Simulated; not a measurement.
The structure below was handed to an optimiser as a first guess. Mo2O, start arrangement: planar ring, atoms in the order O-Mo-Mo.

```xyz
3

O      1.4640     0.0000     0.0000
Mo    -0.7320     1.2679     0.0000
Mo    -0.7320    -1.2679     0.0000
```
Charge 0, spin multiplicity 1.

Q: What does the optimisation end at, by PBE/def2-TZVP with def2 ECPs, restricted?

A: After 6 energy evaluations the energy has fallen by 119.9 kcal/mol and the network of the start is kept, and the end is planar, 3 bonds (2 Mo with 2 neighbours, 1 O with 2 neighbours). The end point (C2v): first-order saddle, 284i cm⁻¹. The lowest imaginary mode moves mainly O1. The symmetry of the start probably held the run here.
Followed downhill from there, the structure relaxes by a further 2.24 kcal/mol and now the bonds are those of the previous point: planar, 3 bonds (2 Mo with 2 neighbours, 1 O with 2 neighbours) (now against before: Mo–O 1.84/2.24 against 2.01 Å; sorted bond angles differing by up to 11°). The end point (Cs): minimum.

Final geometry:
```xyz
3

O      1.1756    -0.2470     0.0000
Mo    -0.6564     1.0393     0.0000
Mo    -0.5191    -0.9590     0.0000
```

Spin–orbit coupling is left out, which matters for heavy atoms. The multiplicity was held at 1; other spin states were not compared, and one may lie lower. Bonds are judged by distance (1.2 times the sum of covalent radii, 1.32 for bridging hydrogen, 1.5 where pieces are held stiffly; atoms across a flat four-ring of two O, N, S or halogen bridges, and doubly bridged s-block atoms, are not joined).
